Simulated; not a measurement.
A series of barriers

Ring closure by c–h transfer: in every member these bonds form or tighten: B–C, Cl–H; these break or loosen: B–Cl, C–H. Only the spectator groups change.

Gas-phase electronic energies, without zero-point energy, by CCSD(T) at an estimated basis limit (MP2 extrapolated from triple and quadruple zeta, plus CCSD(T) − MP2 in triple zeta); the program, def2-TZVPP and QZVPP, frozen cores, on PBE0-D4/def2-TZVP structures. Extrapolation: Hartree–Fock as exp(−7.88 √X), correlation as X^−2.97. All energies, in kcal/mol, count from the reactant; the end structure is reached by relaxing down from the saddle. Brackets give SMILES, or, where every atom is bracketed, only which atoms are joined. Steps whose reference was doubtful or whose search ended elsewhere are left out.

| reactants | products | saddle | end structure | saddle by PBE-D4/TZ |
| --- | --- | --- | --- | --- |
| CH₄BClO ([CH3][O][BH][Cl]) | CH₃BO ([BH]1[CH2][O]1) + HCl | 76.91 | 58.59 | 65.56 |
| CH₃BCl₂O ([CH3][O][B]([Cl])[Cl]) | CH₂BClO ([Cl][B]1[CH2][O]1) + HCl | ? | 59.20 | 70.26 |
| CH₃BClFO ([CH3][O][B]([F])[Cl]) | CH₂BFO ([F][B]1[CH2][O]1) + HCl | 83.98 | 62.03 | 71.80 |
| C₂H₆BClO ([CH3][O][B]([CH3])[Cl]) | C₂H₅BO ([CH3][B]1[CH2][O]1) + HCl | 74.90 | 55.31 | 63.57 |

**Question.** What is the height of the saddle for CH₃BCl₂O ([CH3][O][B]([Cl])[Cl])? (To be estimated.)

**Answer.** Computed: 82.01 kcal/mol relative to the reactant, between the members at 76.91 and 83.98.

**Question.** How do the PBE-D4 saddles lie against the coupled-cluster estimate?

**Answer.** All lower, by 11.33 to 12.18 kcal/mol.

The T1 diagnostic stays at or below 0.014.

For scale, one of the runs: CCSD(T)/def2-TZVPP, 250 basis functions, launched by `dft run in.yaml --threads 4 --pin off --events-out ev --progress --plain --max-ram 9574MiB`. Hardware: 4 CPU threads of an Intel Xeon, shared host. Wall time 3.3 min; peak host memory 5.5 GiB.
